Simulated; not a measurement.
Spin polarisation of the 5f7 shell in neutral curium. Start: [Rn] 5f(up 3.5, down 3.5) 6d(up 0.5, down 0.5) 7s2; electrons of 5f are moved from spin down to spin up, other shells keep equal spins. Calculated with a radial shooting solver on a logarithmic mesh with Libxc functionals: scalar-relativistic Kohn-Sham, PBE, spin-polarised, spherical densities, point nucleus.

moment (Bohr magnetons)  E - E(0) (eV)  e(5f up) (eV)  e(5f down) (eV)  6d down minus up (eV)
0                                0.000         -6.800           -6.800                  0.000
1                               -0.144         -7.078           -6.503                  0.114
2                               -0.575         -7.337           -6.187                  0.228
3                               -1.295         -7.578           -5.851                  0.343
4                               -2.302         -7.799           -5.496                  0.458
5                               -3.598         -8.000           -5.120                  0.575
6                               -5.184         -8.180           -4.721                  0.692
7                               -7.058         -8.336           -4.299                  0.811

At moment 7 the spin-polarisation energy is -7.058 eV and the 5f exchange splitting 4.037 eV, that is 0.577 eV per Bohr magneton; E = -I m^2/4 would give I = 0.576 eV.

Run times: 8 timed runs behind this needed 0.43 to 0.44 s of wall time each (median 0.44 s), on one thread (processor not recorded).
